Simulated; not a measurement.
Lr III, 101 electrons, occupied as [Hg] 5f14 6p5 7s1 7p1 (not the ground configuration). All-electron calculation, Dirac Kohn-Sham, BP86, spin-unpolarised, spherical densities, point nucleus; open shells are shared between the two j in proportion to 2j + 1. Program: a radial shooting solver on a logarithmic mesh with Libxc functionals.

Normalised radial functions P(r) = r R(r) (large component), r in bohr:

r,6p3/2
0.002067,0.0069
0.002425,0.0091
0.002846,0.0120
0.00334,0.0157
0.00392,0.0205
0.0046,0.0266
0.005398,0.0343
0.006334,0.0438
0.007433,0.0555
0.008723,0.0694
0.01032,0.0866
0.01211,0.1052
0.01421,0.1253
0.01668,0.1455
0.01957,0.1638
0.02297,0.1772
0.02695,0.1817
0.03163,0.1728
0.03711,0.1459
0.04355,0.0978
0.05111,0.0286
0.05998,-0.0563
0.07038,-0.1444
0.08326,-0.2186
0.09771,-0.2468
0.1147,-0.2123
0.1346,-0.1081
0.1579,0.0491
0.1853,0.2147
0.2175,0.3261
0.2552,0.3244
0.2995,0.1857
0.3514,-0.0574
0.4124,-0.3169
0.4839,-0.4810
0.5679,-0.4639
0.6718,-0.2335
0.7884,0.1222
0.9252,0.4997
1.086,0.7942
1.274,0.9423
1.495,0.9335
1.755,0.8015
2.059,0.6042
2.416,0.4007
2.836,0.2325
3.327,0.1164
3.905,0.0492
4.619,0.0161
5.421,0.0044
6.361,0.0009
7.465,0.0001
8.76,0.0000
10.28,0.0000
12.06,0.0000

6p3/2: eigenvalue -47.727 eV, 4 radial nodes at r = 0.0541, 0.151, 0.340, 0.749 bohr, <r> = 1.54 bohr, 90 % of the charge inside 2.22 bohr.

Run time: the calculation behind this took 0.26 s of wall time on one thread (processor not recorded).
